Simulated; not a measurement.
Values are calculated unless marked as measured or tabulated.
All-electron atom: Pd2+ in [Kr] 4d8.

Level of theory: Dirac Kohn-Sham, BLYP, spin-unpolarised, spherical densities, finite nucleus; open shells fill j = l - 1/2 first; Fermi nuclear charge, rms radius 4.5318 fm (a radial shooting solver on a logarithmic mesh with Libxc functionals).

Energy parts (eV):
part                       energy
total                 -137317.701
kinetic                143433.134
electron-nucleus      -331749.893
Hartree                 54917.628
exchange-correlation    -3918.570

Orbitals (lengths in bohr, moments of r in powers of bohr):
| orbital | occ. | eigenvalue (eV) | <r^4> | <r^2> | small-component weight |
|---|---|---|---|---|---|
| 1s1/2 | 2 | -24181.06 | 4.882e-06 | 0.001371 | 2.83e-02 |
| 2s1/2 | 2 | -3551.371 | 0.0008735 | 0.02250 | 5.91e-03 |
| 2p1/2 | 2 | -3296.370 | 0.0005708 | 0.01685 | 5.92e-03 |
| 2p3/2 | 4 | -3136.885 | 0.0006541 | 0.01818 | 5.69e-03 |
| 3s1/2 | 2 | -660.8015 | 0.04168 | 0.1647 | 1.65e-03 |
| 3p1/2 | 2 | -560.1507 | 0.04160 | 0.1604 | 1.59e-03 |
| 3p3/2 | 4 | -532.3569 | 0.04641 | 0.1697 | 1.53e-03 |
| 3d3/2 | 4 | -354.0143 | 0.04305 | 0.1511 | 1.42e-03 |
| 3d5/2 | 6 | -348.4713 | 0.04458 | 0.1539 | 1.40e-03 |
| 4s1/2 | 2 | -110.2709 | 1.522 | 1.005 | 4.12e-04 |
| 4p1/2 | 2 | -79.0154 | 2.170 | 1.174 | 3.58e-04 |
| 4p3/2 | 4 | -74.4775 | 2.450 | 1.246 | 3.40e-04 |
| 4d3/2 | 4 | -27.5080 | 9.675 | 2.249 | 2.06e-04 |
| 4d5/2 | 4 | -26.9814 | 10.18 | 2.305 | 2.01e-04 |
| 5s1/2 | 0 | -20.4608 | 87.23 | 7.636 | 6.03e-05 |
| 5p1/2 | 0 | -14.6145 | 176.6 | 10.79 | 4.28e-05 |
| 5p3/2 | 0 | -14.2019 | 193.8 | 11.33 | 4.11e-05 |

The highest occupied level is 4d5/2 at -26.981 eV. The density falls to 0.001 e/bohr^3 at r = 3.38 bohr. The electron density at the nucleus is 1.328e+05 e/bohr^3. Summed over all electrons, <r^2> = 30.56 bohr^2, which gives a Langevin (diamagnetic) susceptibility term of -24.2 x 10^-6 cm^3/mol.

The run behind this took 0.11 s of wall time on one thread (processor not recorded).
